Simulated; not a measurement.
Reactions of CH₇NOSn, SMILES `[NH2][SnH2][CH2]O`.

Gas-phase electronic energies from the program, PBE0-D4/def2-TZVP geometries. CCSD(T)/CBS is the MP2 limit (def2-TZVPP, def2-QZVPP) plus CCSD(T) − MP2 in def2-TZVPP, frozen cores. This one scheme is used for every species. DFT in def2-TZVPP. B3LYP here is the variant with VWN-RPA as its local correlation; programs differ in this. Triplets are unrestricted, without spin–orbit coupling. def2 core potentials past Kr. For Sb, Sn outer-core shells are correlated without core-valence functions, which leaves a few kJ/mol of doubt a bond. One conformer a species, not always the lowest.

```csv
reaction,CCSD(T)/CBS(def2) (kJ/mol)
`[NH2][SnH2][CH2]O` + `[NH2][SbH2]` → `[NH2][SbH][CH2]O` + `[NH2][SnH3]`,-6
`[NH2][SnH2][CH2]O` + H₂ → `O[CH2][SnH3]` + NH₃,-24
`[NH2][SnH2][CH2]O` + H₂S → `O[CH2][SnH2][SH]` + NH₃,?
`[NH2][SnH2][CH2]O` + NH₃ → `N[CH2][SnH2][NH2]` + H₂O,-25
`[NH2][SnH2][CH2]O` + H₂O → `[NH2][SnH2][OH]` + CH₃OH,-54
`[NH2][SnH2][CH2]O` → `[CH2]` (triplet) + `[NH2][SnH2][OH]`,?
`[NH2][SnH2][CH2]O` + `BS` → `BSCO` + `[NH2][SnH3]`,4
```

Question: Fill in the missing values. (Best estimate.)

Answer: Computed: `[NH2][SnH2][CH2]O` + H₂S → `O[CH2][SnH2][SH]` + NH₃: -81.9 kJ/mol; `[NH2][SnH2][CH2]O` → `[CH2]` (triplet) + `[NH2][SnH2][OH]`: +320.6 kJ/mol.

Largest T1 diagnostic: 0.015, for `BS`.

Wall times of runs on species here (2 to 12 atoms): PBE0-D4/def2-TZVPP single point (16 runs), 0.05 to 3.3 s each; PBE0-D4/def2-TZVP vibrational analysis (14 runs), 0.15 s to 2.8 min each. They ran on 2 to 4 threads of various AMD EPYC, Arm Neoverse and Intel Xeon processors (where recorded). Some hosts were shared, and the program was a development build.
